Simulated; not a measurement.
Results of a calculation; reference values are marked as such.
Species: Fm II. Configuration: [Rn] 5f12 7s1. Level of theory: scalar-relativistic Kohn-Sham, r2SCAN, spin-polarised, spherical densities, finite nucleus; open shells are filled with parallel spins first (spin-orbit coupling, left out, can overturn this in heavy ions); meta-GGA in the generalised Kohn-Sham scheme; Fermi nuclear charge, rms radius 5.89 fm (estimated from 0.836 A^(1/3) + 0.57 fm) (a radial shooting solver on a logarithmic mesh with Libxc functionals). Some entries of the table are withheld. Estimate them.

orbital,occ.,eigenvalue (eV),<r> (bohr),<r^2> (bohr^2)
1s up,1,-142717.6,0.01200,0.0002050
1s down,1,-142717.6,0.01200,0.0002050
2s up,1,-27622.66,0.05031,0.003025
2s down,1,-27622.65,0.05031,0.003025
2p up,3,-22202.08,0.04811,0.002845
2p down,3,-22202.07,0.04811,0.002845
3s up,1,-7176.238,0.1301,0.01941
3s down,1,-7175.826,0.1300,0.01941
3p up,3,-5695.700,0.1363,0.02160
3p down,3,-5695.259,0.1363,0.02160
3d up,5,-4569.762,0.1247,0.01816
3d down,5,-4569.422,0.1247,0.01816
4s up,1,-1926.668,0.2793,0.08797
4s down,1,-1926.474,0.2793,0.08798
4p up,3,-1443.449,0.3043,0.1051
4p down,3,-1443.331,0.3043,0.1051
4d up,5,-1012.249,0.3147,0.1138
4d down,5,-1012.095,0.3147,0.1138
4f up,7,-576.9271,0.3047,0.1078
4f down,7,-576.5877,0.3047,0.1078
5s up,1,-448.2954,0.5691,0.3619
5s down,1,-447.2141,0.5685,0.3611
5p up,3,-294.5519,0.6448,0.4664
5p down,3,-293.0648,0.6440,0.4653
5d up,5,-146.8178,0.7442,0.6290
5d down,5,-145.0652,0.7437,0.6283
6s up,1,-68.5707,1.255,(1)
6s down,1,-67.2837,1.261,(2)
6p up,3,-32.9660,1.601,2.899
6p down,3,-32.1072,1.602,2.896
5f up,7,-12.5591,1.107,(3)
5f down,5,-10.9397,1.120,(4)
7s up,1,-10.0333,3.504,13.75
7s down,0,-8.2924,3.625,15.00

Answer. 
(1) 6s up <r^2> (bohr^2): 1.764
(2) 6s down <r^2> (bohr^2): 1.781
(3) 5f up <r^2> (bohr^2): 1.526
(4) 5f down <r^2> (bohr^2): 1.569

Run time: the run behind this took 0.26 s of wall time on one thread (processor not recorded).
